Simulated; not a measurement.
ClK, charge +1, doublet, at a GFN2-xTB geometry (such geometries of metal compounds can be far from the true shape) (a state made from the parent by changing its charge; the spin is typed, not shown lowest), with bond 1-2 at 2.2 times its length.

Here is a job for the program.
Input:
```yaml
crystal:
  periodic: [false, false, false]
  atoms:
    - {symbol: K, position_ang: [0.00000000, 0.00000000, -5.41619840]}
    - {symbol: Cl, position_ang: [0.00000000, 0.00000000, 1.70943139]}
basis:
  gaussian:
    orbitals: 6-311G__.json
hamiltonian:
  xc: pbe0
total_charge: 1
magnetization: {spin_polarized: true, initial_magnetization: 1}
scf: {lower_state_search: standard}
```
The basis file holds 6-311G** in the JSON format of the Basis Set Exchange.

Q: What total energy does PBE0/6-311G** give?

A: -1059.5736 Eh

Q: Give the number of basis functions at the level PBE0/6-311G**.

A: 66 as run (purely spherical functions would give 65)

Q: Predict the <S^2> from PBE0/6-311G**.

A: 0.752
